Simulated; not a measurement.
A set of 12 reactions (atomization), with CCSD(T)/CBS values in kJ/mol:

```csv
reaction,ΔE
`C/C=C(\O)F` → 3 C• + F• + 5 H• + O•,4081.8
`F[C]1([InH2])C=N1` → 2 C• + F• + 3 H• + In• + N•,2665.2
`C[CH](C)[In]([OH])[CH](C)C` → 6 C• + 15 H• + In• + O•,8697.3
`C[Si](C)(C)[Sn]([Cl])([Cl])[Cl]` → 3 C• + 3 Cl• + 9 H• + Si• + Sn•,6063.7
`C#[C][Sn]([F])([F])[Cl]` → 2 C• + Cl• + 2 F• + H• + Sn•,2729.3
`[BH2][GeH2][SiH2]C` → B• + C• + Ge• + 9 H• + Si•,4120.7
`C/C=C/[SiH2]C` → 4 C• + 10 H• + Si•,5755.8
`FC([SiH3])I` → C• + F• + 4 H• + I• + Si•,2454.1
`[OH][Ga]1[O]C[SiH2]1` → C• + Ga• + 5 H• + 2 O• + Si•,3460.9
`CC(C)(C)[CH2][Ga]([Cl])[Cl]` → 5 C• + 2 Cl• + Ga• + 11 H•,7249.3
`CCB(N)Br` → B• + Br• + 2 C• + 7 H• + N•,4600.7
`CC(C)(C)C(C#N)C#N` → 7 C• + 10 H• + 2 N•,8301.5
```

Computed with an electronic-structure code on PBE0-D4/def2-TZVP structures; ΔE is electronic, products minus reactants. CCSD(T)/CBS adds triple-zeta CCSD(T) − MP2 to the extrapolated MP2 energy (def2 sets, frozen cores). This one scheme is used for every species, atoms too. For atomizations the MP2-based limit and the directly extrapolated one differ by several kJ/mol either way, and by 10 to 25 for some Ge, Se and Sn compounds, so smaller differences from it don't rank the levels. Double bonds are as drawn, so ΔE can hold a change between cis and trans. Functionals use def2-TZVPP. HSE06 is defined as in plane-wave codes. No spin–orbit coupling; open shells (•) take unrestricted orbitals. Spin–orbit coupling would lower the free atoms: a little for B, C, Cl, F, O, Si; clearly for Br, Ga, Ge; strongly for I, In, Sn. Elements past krypton have def2 core potentials. Bonds to Br, Ga, Ge, I, In, Sn are less sure, by a few kJ/mol each and by 10 to 20 or more in all where they break to atoms, as the def2 sets lack core-valence functions. Scalar relativity is left out up to krypton. Each species was taken in one conformer, which may not be the lowest.

Task: Give the mean, mean absolute and largest difference (level minus CCSD(T)/CBS, kJ/mol) for: LDA (SPW92), r2SCAN-D4, B97M-V, r2SCAN0-D4, BHLYP-D4, ωB97X-V, PBE0, r2SCANh, HSE06, MP2/def2-SVP, CCSD/def2-SVP, HF/def2-TZVPP, MP2/def2-TZVPP, HF/def2-QZVPP. (Estimate.)

Result: The calculation gave: 
```
         level     mean  mean absolute  largest
   LDA (SPW92)    708.9          708.9   1253.9
     r2SCAN-D4      7.8           14.2     25.5
        B97M-V      9.6           19.7     42.5
    r2SCAN0-D4    -64.6           64.6   -128.6
      BHLYP-D4   -153.6          153.6   -260.8
       ωB97X-V      6.8           13.9     35.8
          PBE0    -15.7           32.5    -57.4
       r2SCANh    -31.0           31.0    -66.1
         HSE06    -10.9           31.8     54.9
  MP2/def2-SVP   -193.9          193.9   -335.3
 CCSD/def2-SVP   -310.8          310.8   -473.0
 HF/def2-TZVPP  -1351.2         1351.2  -2338.7
MP2/def2-TZVPP    -43.6           46.7   -107.9
 HF/def2-QZVPP  -1345.2         1345.2  -2331.2
```

The largest T1 diagnostic in the set is 0.016, for `[OH][Ga]1[O]C[SiH2]1` (customary mark 0.02).

CCSD(T)/CBS is a level of theory with its own doubt, and the functionals carry their triple-zeta basis error, so these figures describe this set and don't rank the functionals.

Wall times of runs on species here (7 to 23 atoms): PBE0-D4/def2-TZVPP single point (12 runs), 1.1 to 7 s each on 2 to 4 threads, plus one NVIDIA H100 GPU for 4 of the runs; r2SCAN-D4/def2-TZVPP single point (12 runs), 1.6 to 7.5 s each on 2 to 4 threads, plus one NVIDIA H100 GPU for 4 of the runs; CCSD(T)/def2-SVP single point (12 runs), 2.1 to 14 s each on 2 to 4 threads, plus one NVIDIA H100 GPU for 4 of the runs; B97M-V/def2-TZVPP single point (12 runs), 2.8 to 13 s each on 2 to 4 threads, plus one NVIDIA H100 GPU for 4 of the runs; PBE0-D4/def2-TZVP relaxation (12 runs), 15 s to 2 min each on 2 to 4 threads, plus one NVIDIA H100 GPU for 4 of the runs; PBE0-D4/def2-TZVP vibrational analysis (8 runs), 53 s to 5 min each on 4 threads. They ran on various AMD EPYC, Arm Neoverse and Intel Xeon processors. The hosts and some GPUs were shared, so the times are rough. The program was a development build.
